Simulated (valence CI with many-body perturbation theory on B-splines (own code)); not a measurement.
# From CI to CI+MBPT in Ra¹⁷⁺

Calculated by relativistic CI+MBPT: three valence electrons over a frozen Dirac-Fock core [Xe] 4f14, radial functions for each j: 9 s, 9 p, 10 d, 8 f, 5 g, 3 h, 1 i, with the one-electron correlation potential Σ1, the two-electron term Σ2, the three-electron term Σ3, Breit, model QED; selected CI, second order for the rest (own B-spline code, finite nucleus).

No measured levels were compared; by estimate terms of the open shell hold to 2 to 4 % of their energy, and close levels can change places. The list stops below the first excitations out of the core. Only levels of the ground parity were solved; by the run's estimate the other parity begins above the list, which can be wrong where configurations are misplaced.

Each rung adds one term. CI alone is the Dirac-Coulomb CI over the frozen core; QED comes last and gives the full result, which names the levels. Energies are above (5d3/2^3) J=3/2 on the same rung, in cm⁻¹.

Levels are named by their leading jj configuration (3d3/2^4 stands for four electrons in 3d with j = 3/2), which in mixed levels can hold well under half, so a name can repeat and another be missing. Letters in brackets count levels of one name in rising energy.

```tsv
Level	CI alone	Σ1	Σ2	Σ3	Breit	QED	Full
(5d3/2^2 5d5/2) J=5/2 [a]	45121	+1052	+241	+84	-947	+148	45699
(5d3/2^2 5d5/2) J=3/2	55524	+1006	-76	+182	-874	+140	55902
(5d3/2^2 5d5/2) J=7/2	60789	+1151	-507	-30	-1060	+157	60500
(5d3/2^2 5d5/2) J=9/2	63725	+1102	-1228	+3.7	-1039	+148	62712
(5d3/2^2 5d5/2) J=1/2	63210	+1047	-256	+165	-919	+146	63393
(5d3/2^2 5d5/2) J=5/2 [b]	93517	+1295	-515	-149	-1107	+176	93217
(5d3/2 5d5/2^2) J=7/2 [a]	105960	+2076	+264	-16	-1865	+291	106711
(5d3/2 5d5/2^2) J=9/2	112509	+2164	-322	+92	-1982	+301	112761
(5d3/2 5d5/2^2) J=3/2 [a]	118567	+2117	+903	-116	-1845	+296	119923
(5d3/2 5d5/2^2) J=1/2	122465	+2144	+714	+190	-1874	+299	123939
(5d3/2 5d5/2^2) J=11/2	129219	+2193	-1713	+7.3	-2023	+300	127983
(5d3/2 5d5/2^2) J=5/2 [a]	129871	+1995	-995	-344	-1746	+278	129060
(5d3/2 5d5/2^2) J=5/2 [b]	137923	+2218	-222	-283	-1940	+305	138002
(5d3/2 5d5/2^2) J=7/2 [b]	142461	+2155	-1445	-214	-1913	+295	141339
(5d3/2 5d5/2^2) J=3/2 [b]	163799	+2447	+1690	-184	-2063	+335	166025
(5d5/2^3) J=9/2	171376	+3210	+482	-74	-2884	+449	172560
(5d5/2^3) J=3/2	194994	+2998	+70	-402	-2622	+420	195458
(5d5/2^3) J=5/2	208279	+3150	+1696	-470	-2731	+439	210362
```

The middle columns are the shifts that each term adds.

Task: How does the ionisation energy move along the ladder, and which term matters most?

Result: CI alone 380.06, + Σ1 382.18, + Σ2 383.23, + Σ3 383.24, + Breit 383.03, + QED 383.07 eV. The largest step is Σ1, 2.12 eV. NIST lists 382 ± 3 eV (theoretical).

Timing: the run behind this needed 92 s of wall time on one thread of Arm Neoverse V1. The host was shared with other jobs.
